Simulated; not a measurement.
A CCSD(T) single point on CH8AlNSi (`[NH2][AlH][CH2][SiH3]`).

```yaml
crystal:
  periodic: [false, false, false]
  atoms:
    - {symbol: N, position_ang: [-1.964084, 0.966113, -0.142240]}
    - {symbol: Al, position_ang: [-0.681867, 0.760191, 1.056188]}
    - {symbol: C, position_ang: [0.631471, -0.655124, 0.769926]}
    - {symbol: Si, position_ang: [1.335560, -0.694298, -0.952760]}
    - {symbol: H, position_ang: [-2.062670, 0.421465, -0.983958]}
    - {symbol: H, position_ang: [-2.693143, 1.658891, -0.089578]}
    - {symbol: H, position_ang: [-0.668325, 1.744202, 2.298152]}
    - {symbol: H, position_ang: [0.149406, -1.621955, 0.962378]}
    - {symbol: H, position_ang: [1.444573, -0.554734, 1.496585]}
    - {symbol: H, position_ang: [2.352520, -1.766069, -1.147847]}
    - {symbol: H, position_ang: [1.983696, 0.606331, -1.284156]}
    - {symbol: H, position_ang: [0.249764, -0.920115, -1.948588]}
basis:
  gaussian: {orbitals: def2-SVP}
correlation: {method: ccsd_t}
```

```sh
$ dft run in.yaml --threads 4 --pin off --events-out ev --progress --plain
```

The program prints (abridged):

```
Functional definition: HF
1030 factors; integrals over basis functions are off by at most 1.3e-3 eV
mean field evaluation 1: about -17074.8094 eV, gradient 3.9e1 eV
mean field evaluation 2: about -17074.8132 eV, gradient 3.9e1 eV
mean field evaluation 4: about -17078.5709 eV, gradient 3.1e0 eV
mean field evaluation 8: about -17078.6117 eV, gradient 1.8e-4 eV
mean field -17078.61167910 eV, -627.6274029082 hartree, gradient 2.3e-6 eV, S^2 0.000000; 0 other end points of the search recorded, 0 dependent functions left out
12 core orbitals not correlated: weight in the atoms' cores, before any rotation towards them, 1.000 or more for the frozen orbitals, at most 0.000 for the correlated occupied ones
reference -17078.61167910 eV, -627.6274029082 hartree; 12, 12 occupied and 80, 80 virtual orbitals, 1030 factors
second order -13.23849807 eV of doubles, -0.00000000 eV of singles
cycle   1  -14.27891594 eV  change    -1.0e0 eV  update   8.7e-2
cycle   2  -14.72234960 eV  change   -4.4e-1 eV  update   2.8e-2
cycle   3  -14.79270329 eV  change   -7.0e-2 eV  update   1.3e-2
cycle   4  -14.78947953 eV  change    3.2e-3 eV  update   4.1e-3
cycle   5  -14.78849878 eV  change    9.8e-4 eV  update   1.8e-3
cycle   6  -14.78832723 eV  change    1.7e-4 eV  update   5.6e-4
cycle   7  -14.78825420 eV  change    7.3e-5 eV  update   1.7e-4
cycle   8  -14.78827902 eV  change   -2.5e-5 eV  update   5.7e-5
cycle   9  -14.78828238 eV  change   -3.4e-6 eV  update   1.5e-5
perturbative correction -0.38872397 eV, -0.0142853425 hartree
Total energy: -17093.78868546 eV, -628.1851476044 hartree
```

It took 4.8 s on 4 threads of a server CPU on a shared host, with 0.43 GiB of host memory at the peak.

MP2 recovers 87.2 % of the CCSD(T) correlation energy and the triples give 2.6 %; T1 = 0.0123.

Hardware used for the timed run behind this: 4 threads of virtual AMD Turin. The machine was shared, and the program was a development build.
